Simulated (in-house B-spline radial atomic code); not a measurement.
Results of a calculation; reference values are marked as such.
Extrapolating the RPA correlation energy in partial waves: Rf3+

All-electron RPA on PBE0 orbitals from a B-spline radial code for spherical atoms, scalar-relativistic (spin-free one-electron X2C), finite nucleus, configuration [Rn] 5f14 7s1, highest spin. Without the two-electron picture change, the correlation of inner shells comes somewhat too large for so heavy an element. RPA overbinds a lone outer s electron by self-correlation, and G0W0 tends to as well. With empty states up to angular momentum L the sums are:

| L | E_c(L) (hartree) |
| --- | --- |
| 5 | -8.167070 |
| 6 | -8.796567 |
| 7 | -9.136826 |
| 8 | -9.334745 |

For large l each further wave adds A/(l + 1/2)⁴, because the basis must build the cusp where two electrons meet.

(1) Estimate the limit from L = 7 and L = 8.

(2) How good is the estimate?

Answers

(1) Wave 8 adds -0.197919, against a sum of (l + 1/2)⁻⁴ of 1.91569e-04, so A = -1033.1. The sum over l > 8 is ζ(4, 9.5) = 4.5445e-04, close to 1/(3 × 9³) = 4.5725e-04. The tail is -0.469520 and the limit -9.80426 hartree.

(2) A run to L = 11 sums to -9.57197 and extrapolates to -9.72878 hartree, 17.95 millihartree from the run before, so it has not settled and is itself too deep. The estimate differs from that by -75.48 millihartree, while the bare sum at L = 8 misses 394.0 millihartree (4.1 %).

Time and hardware: 7 timed runs behind this took 13 to 25 s of wall time each (median 19 s), on one thread (processor not recorded).
